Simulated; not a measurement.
All-electron atom: Rf III in [Rn] 5f14 7p2 (not the ground configuration). All-electron calculation, scalar-relativistic Kohn-Sham, LDA (Slater exchange, Perdew-Wang correlation), spin-polarised, spherical densities, finite nucleus; open shells are filled with parallel spins first (spin-orbit coupling, left out, can overturn this in heavy ions); Fermi nuclear charge, rms radius 5.95 fm (estimated from 0.836 A^(1/3) + 0.57 fm). Program: a radial shooting solver on a logarithmic mesh with Libxc functionals.

Local quantities along the radius. ELF = 1/(1 + alpha^2) is the electron localisation function; alpha = (tau - tau_W)/tau_unif compares the Pauli kinetic energy density with that of the uniform gas (summed over spins); s = |grad rho|/(2 (3 pi^2)^(1/3) rho^(4/3)) is the reduced gradient; 4 pi r^2 rho is in e/bohr; r v_xc is r times the local exchange-correlation potential of spin up (hartree bohr). tau is taken from the large components.

r (bohr),ELF,alpha,s,4 pi r^2 rho,r v_xc
0.0005655,1.000,0.01380,1.258,22.28,-0.09869
0.0007788,1.000,0.01634,1.070,32.63,-0.1247
0.001072,1.000,0.02006,0.9262,46.81,-0.1565
0.001477,0.999,0.02577,0.8209,65.42,-0.1947
0.002034,0.999,0.03510,0.7502,88.34,-0.2395
0.002801,0.997,0.05164,0.7111,113.9,-0.2900
0.003857,0.993,0.08388,0.7022,138.1,-0.3441
0.005312,0.977,0.1540,0.7216,154.4,-0.3975
0.007315,0.906,0.3230,0.7592,156.5,-0.4446
0.01007,0.655,0.7254,0.7651,145.2,-0.4828
0.01387,0.366,1.317,0.6172,135.2,-0.5249
0.01911,0.397,1.234,0.3554,149.9,-0.6050
0.02631,0.660,0.7178,0.2900,190.7,-0.7298
0.03623,0.743,0.5881,0.3972,212.2,-0.8422
0.0499,0.499,1.002,0.4739,183.6,-0.8944
0.06872,0.374,1.294,0.2592,172.0,-0.9754
0.09463,0.665,0.7101,0.2386,207.4,-1.157
0.1303,0.567,0.8731,0.4222,176.6,-1.223
0.1795,0.351,1.361,0.2254,138.1,-1.259
0.2471,0.693,0.6656,0.2469,158.3,-1.470
0.3403,0.506,0.9880,0.5233,97.86,-1.403
0.4687,0.369,1.309,0.2622,58.93,-1.331
0.6455,0.638,0.7527,0.3282,55.84,-1.464
0.8889,0.487,1.027,0.4719,33.93,-1.400
1.224,0.516,0.9691,0.5768,17.83,-1.284
1.686,0.437,1.135,1.014,6.650,-1.058
2.322,0.067,3.731,1.480,1.548,-0.7948
3.197,0.436,1.138,0.7044,0.8775,-0.8164
4.403,0.639,0.7520,1.656,0.4754,-0.7625
6.063,0.198,2.010,4.919,0.07490,-0.4809
8.35,0.004,15.84,21.27,0.002455,-0.1866

On this mesh the ELF has minima near r = 0.016, 0.059, 0.18, 0.40, 1.0, 2.3 bohr, which separate the shells, and maxima near 0.036 (0.74), 0.11 (0.69), 0.25 (0.69), 0.65 (0.64), 1.4 (0.53), 3.8 (0.66).

Time and hardware: the run behind this took 0.47 s (wall time) on one thread (processor not recorded).
